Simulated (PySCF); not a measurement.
## Computed properties of Al(F)(Me)2(SH2) (C2H8AlFS), SMILES S.[F][Al]([CH3])[CH3] (of its parts, which are bonded in the computed structure), neutral, multiplicity 1

Al(F)(Me)2(SH2) (C₂H₈AlFS), SMILES S.[CH3][Al]([CH3])[F] (of its parts, which are bonded in the computed structure), neutral, multiplicity 1. The structure is a stationary point at ωB97X-D3(BJ)/def2-SVP. The structure was generated by enumeration; whether it is a known compound was not checked. The values are those of a single conformer. All values are computed for the isolated molecule unless a solvent is named; none is compared with measurement here.

**Structure.** All 33 harmonic modes at ωB97X-D3(BJ)/def2-SVP (PySCF) are real, so it is a minimum.

**Vibrations.** The strongest infrared lines (harmonic, unscaled, degenerate partners summed) lie at 845 cm⁻¹ (153 km/mol, Al 48 %, F 37 %, H 10 %), 688 cm⁻¹ (141 km/mol, H 66 %, C 21 %), 727 cm⁻¹ (134 km/mol, Al 47 %, C 28 %, H 25 %). The softest mode is at 37 cm⁻¹ and the zero-point energy is 57.9 kcal/mol.

**Electronic structure.** HF/def2-TZVP (PySCF) places the frontier levels at -10.54 and 2.66 eV, a gap of 13.20 eV, and gives a dipole moment of 3.19 D and a mean polarisability of 64.4 bohr³. PBE/def2-TZVP (PySCF) at the same geometry gives -6.11 and -1.55 eV, so its gap is 8.64 eV narrower. An orbital gap is neither the optical nor the fundamental gap.

**Excitations.** TDA-M06-2X/def2-SVPD (PySCF) has S1 at 6.40 eV (194 nm, f = 0.058, bright); the most intense of the 10 singlets computed lies at 6.40 eV (f = 0.06). T1 (TDA) is at 6.22 eV, 0.18 eV under S1. TDA-PBE/def2-SVPD (PySCF) puts S1 at 4.78 eV. No vertical singlet excitation falls in the visible range (under 3.1 eV).

**NMR.** GIAO shifts at KT2/pcSseg-1 (PySCF) (non-relativistic, atoms alike by connectivity averaged): ¹³C at -8.9 ppm against TMS; ¹H from -0.4 to 2.4 ppm against TMS; ¹⁹F at -187.9 ppm against CFCl3.
